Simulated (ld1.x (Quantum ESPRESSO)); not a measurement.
**Building the TM potential for samarium (PBE, scalar-relativistic).**

samarium (Sm), norm-conserving Troullier–Martins (Kleinman–Bylander form), made with ld1.x (Quantum ESPRESSO) 7.5 (PBE, scalar-relativistic). Core [Kr] 4d10, reference 4f6 5s2 5p6 5d0 6s2 6p0. Waves: 5p (bound): rc 1.90 bohr; 5d (bound, empty): rc 3.30 bohr; 4f (bound): rc 0.90 bohr; 5s (bound): rc 1.95 bohr. Local part: the s channel. Core correction: a·sin(br)/r model core inside 0.88 bohr.

Occupied shells without a wave of their own: 6s. They enter only through the test configuration that unscreens the potential, and ld1.x also counts them in the model core charge.

All-electron outer shells of the reference configuration (PBE, scalar-relativistic, ld1.x):

```tsv
shell	level (eV)	outermost node (bohr)	outermost maximum (bohr)
4p	-247.47	0.30	0.56
4d	-128.80	0.28	0.59
5s	-43.27	0.69	1.27
5p	-23.23	0.73	1.43
6s	-3.58	1.70	3.66
4f	-2.47	–	0.61
5d	-1.68	0.84	2.17
6p	-1.21	2.06	4.94
```

(1) Estimate the cutoffs (Ry, on a coarse ladder) from which the occupation-weighted sum of valence levels, in a spherical-Bessel basis at the reference potential, stays within 10 and 1 mRy of its value at 400 Ry.

(2) What does a ghost test show?

(3) Which valence shell sets the plane-wave cutoff?

Answers

(1) over 300 Ry and over 300 Ry.

(2) No extra level below or beside the all-electron valence levels (p, d, f, s tested).

(3) 4f: its level needs over 300 Ry to come within 1 mRy, against 45 Ry for 5s.

Its largest configuration-test error is -2830 meV (4f5 5s2 5p6 5d0 6s0 6p0), which is poor. 5 of 7 tests not solved or not reliable. Not counted: 4f6 5s2 5p6 5d0 6s0 6p0 (solver errors, printed error -1.7 eV).

ld1.x takes every shell without a wave as core, so the model core holds the 6s electrons as well and exchange and correlation see them twice. This cancels in the reference configuration, but the file is broken for other ones, and its errors say nothing about a proper core correction.

Timing: the run behind this needed 2.2 s of wall time on one thread (processor not recorded).
